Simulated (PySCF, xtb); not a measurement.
Ga(Me)3(PH3) (C3H12GaP), SMILES P.[CH3][Ga]([CH3])[CH3] (of its parts, which are bonded in the computed structure), neutral, multiplicity 1.

xtb with GFN2-xTB at its own geometry gives an orbital gap of 3.78 eV and a dipole moment of 3.02 D.

The structure is a stationary point at B3LYP-D3(BJ)/def2-SVP. The isomer is the one that the SMILES or the coordinates give; other isomers of the formula were not compared.

Task: What does HF/def2-TZVP (PySCF) give? (Estimate from the structure and the level; the computed values follow.)

Result: gap 12.83 eV (levels -9.86 and 2.97 eV), dipole 3.23 D.
